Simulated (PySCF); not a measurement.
MP2, SCS-MP2 and SOS-MP2 from spin components

System: methylenecyclopropane (C$_{4}$H$_{6}$), singlet, at a GFN2-xTB geometry. Level: MP2/def2-SV(P) (PySCF). Sums are taken with unrounded values, so a last digit can differ.

PySCF was given this input:
```python
from pyscf import gto, scf, mp

mol = gto.Mole()
mol.atom = '''
    C    -0.001293   -0.002752    0.320815
    C     0.004760   -0.750843   -0.937433
    C     0.002744    0.766812   -0.924425
    C    -0.006562   -0.013963    1.627915
    H    -0.897060   -1.263299   -1.242085
    H     0.910337   -1.260961   -1.234780
    H     0.906956    1.284356   -1.212962
    H    -0.900441    1.282018   -1.220268
    H    -0.007627   -0.936362    2.186569
    H    -0.010064    0.898719    2.202298
'''
mol.basis = 'def2-sv(p)'
mol.charge = 0
mol.spin = 0
mol.verbose = 4
mol.build()

mf = scf.RHF(mol)
mf.kernel()

pt = mp.MP2(mf, frozen=4)
pt.kernel()
print('E(MP2) = %.10f' % pt.e_tot)
```

It gave an SCF energy of -154.759676 Eh, a same-spin correlation energy of -0.123066 Eh and an opposite-spin one of -0.374413 Eh.

Q: Work out the MP2, SCS-MP2 (6/5 and 1/3) and SOS-MP2 (1.3 and 0) correlation and total energies.

A: MP2: -0.374413 + (-0.123066) = -0.497479 Eh, total -155.257155 Eh, as the program printed. SCS-MP2: 1.2 × (-0.374413) + (-0.123066)/3 = -0.490317 Eh, total -155.249993 Eh. SOS-MP2: 1.3 × (-0.374413) = -0.486737 Eh, total -155.246413 Eh. Opposite spins carry 75 % of the MP2 correlation; same-spin pairs are already kept apart by exchange.
